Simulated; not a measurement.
Ionisation ladder of xenon, from Xe I to Xe V. Each ion is in the ground configuration listed by NIST, and IE = E(next ion) - E(this ion). Method: scalar-relativistic Kohn-Sham, PBEsol, spin-polarised, spherical densities, point nucleus; open shells are filled with parallel spins first (spin-orbit coupling, left out, can overturn this in heavy ions); computed with a radial shooting solver on a logarithmic mesh with Libxc functionals.

| species | configuration | E (hartree) | IE, Delta-SCF (eV) | -e(HOMO) (eV) | HOMO | <r> HOMO (bohr) | IE, NIST (eV) | kind | error (eV) |
|---|---|---|---|---|---|---|---|---|---|
| Xe I | [Xe] | -7444.25530 | 12.379 | 8.243 | 5p | 2.31 | 12.130 | exp. | +0.249 |
| Xe II | [Kr] 4d10 5s2 5p5 | -7443.80038 | 21.148 | 16.659 | 5p down | 2.19 | 20.975 | semi-emp. | +0.173 |
| Xe III | [Kr] 4d10 5s2 5p4 | -7443.02321 | 30.429 | 25.735 | 5p down | 2.09 | 31.05 | semi-emp. | -0.621 |
| Xe IV | [Kr] 4d10 5s2 5p3 | -7441.90497 | 43.413 | 38.103 | 5p up | 2.00 | 42.2 | exp. | +1.213 |
| Xe V | [Kr] 4d10 5s2 5p2 | -7440.30958 | 54.291 | 48.814 | 5p up | 1.93 | 54.1 | semi-emp. | +0.191 |

Reference values: NIST Atomic Spectra Database (exp. = measured, semi-emp. = semi-empirical, theory = theoretical value adopted there). The ionisation energy per charge of the ion left behind rises most, in proportion, at Xe IV ([Kr] 4d10 5s2 5p3), from 10.143 to 10.853 eV. Against the entries that are not theoretical the mean signed error is +0.8 % and the largest +2.9 %. Open shells are spherical and high-spin; term and fine-structure splittings are not resolved. Spin-orbit splitting is averaged out at the scalar-relativistic level.

Run times: 6 timed runs behind this needed 0.37 to 5.6 s of wall time each (median 0.38 s), on one thread (processor not recorded).
